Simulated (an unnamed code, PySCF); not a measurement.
Energy difference R1 → P1, each structure at its B3LYP-D3(BJ)/def2-TZVP stationary point, reached from a drawn start; harmonic modes at that level show minima.
R1, GeH8O2Si (SMILES O.[SiH3][O][GeH3]) (charge 0, multiplicity 1):
```xyz
12

Si     1.77573    -0.57569    -0.41139
O      0.27687     0.00955    -0.07154
Ge    -1.32109    -0.19870    -0.88605
H      2.20564    -0.15636    -1.76794
H      2.70666    -0.02676     0.59803
H      1.79413    -2.05772    -0.35320
H     -1.03006    -0.79037    -2.27825
H     -2.14845    -1.15604    -0.02429
H     -1.93248     1.20147    -0.98374
O     -1.04611     1.03059     2.23435
H     -0.35036     0.73806     1.62575
H     -0.93048     1.98198     2.31817
```
P1, GeH8O2Si (SMILES O[SiH3].[OH][GeH3]) (charge 0, multiplicity 1):
```xyz
12

Si    -1.697     1.234    -0.680
O     -0.063     1.223    -1.004
H     -2.471     1.313    -1.941
H     -2.062     2.386     0.175
H     -1.961    -0.037     0.015
H      0.313     1.955    -1.499
O      1.347    -0.010     1.182
Ge     1.388    -1.771     0.882
H      0.994     0.473     0.419
H      1.899    -2.381     2.193
H     -0.028    -2.288     0.545
H      2.342    -2.096    -0.287
```

P less R. No zero-point or thermal terms; no spin–orbit coupling. One arrangement of each flexible species, with no search for the lowest. No counterpoise correction.

Correlated levels freeze the cores. In cc and def2 sets filled d and f shells under p-block atoms count as core.

Programs: the unnamed code with Gaussian orbitals; PySCF for the D3/D4 terms. Each number belongs to the level named beside it.

Total energies in hartree:

```tsv
structure	PBE/def2-TZVPPD	B3LYP-D3(BJ)/def2-TZVPPD	CCSD(T)/def2-TZVPPD
R1	-2521.240680	-2521.981856	-2519.661700
P1	-2521.236361	-2521.975508	-2519.654780
```

Work out the reaction energy at each level in meV (1 hartree = 27211.38625 meV), and say how far PBE/def2-TZVPPD lies from CCSD(T)/def2-TZVPPD.


- PBE/def2-TZVPPD: (-2521.236361) − (-2521.240680) = 0.004319 hartree = 117.5 meV
- B3LYP-D3(BJ)/def2-TZVPPD: (-2521.975508) − (-2521.981856) = 0.006348 hartree = 172.7 meV
- CCSD(T)/def2-TZVPPD: (-2519.654780) − (-2519.661700) = 0.006920 hartree = 188.3 meV
PBE/def2-TZVPPD less CCSD(T)/def2-TZVPPD: -70.8 meV. CCSD(T)/def2-TZVPPD is the level counted from, the highest shown, and no exact or measured value.
